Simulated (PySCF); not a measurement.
ClCs, triplet, at the geometry of the source list (a higher spin typed on purpose: for a closed-shell molecule this is an excited state) (core potentials on Cl, Cs).

Here is a job for PySCF.
```python
from pyscf import gto, scf, dft

mol = gto.Mole()
mol.atom = '''
    Cs   -0.89640000   -0.79160000   -0.84180000
    Cl    0.89640000    0.79160000    0.84180000
'''
mol.basis = 'lanl2dz'
mol.ecp = {'Cl': 'lanl2dz', 'Cs': 'lanl2dz'}
mol.spin = 2
mol.verbose = 4
mol.build()

mf = dft.UKS(mol)
mf.xc = 'b3lyp'
mf = mf.density_fit(auxbasis='def2-universal-jkfit')
mf.kernel()
```

What <S^2> does DF-B3LYP/LANL2DZ (PySCF) give?

2.000

What HOMO energy does DF-B3LYP/LANL2DZ give?

-2.50 eV

Give the total energy at the level DF-B3LYP/LANL2DZ.

-34.7431 Eh

These values belong to the state on which the SCF converged, which isn't shown to be the lowest.
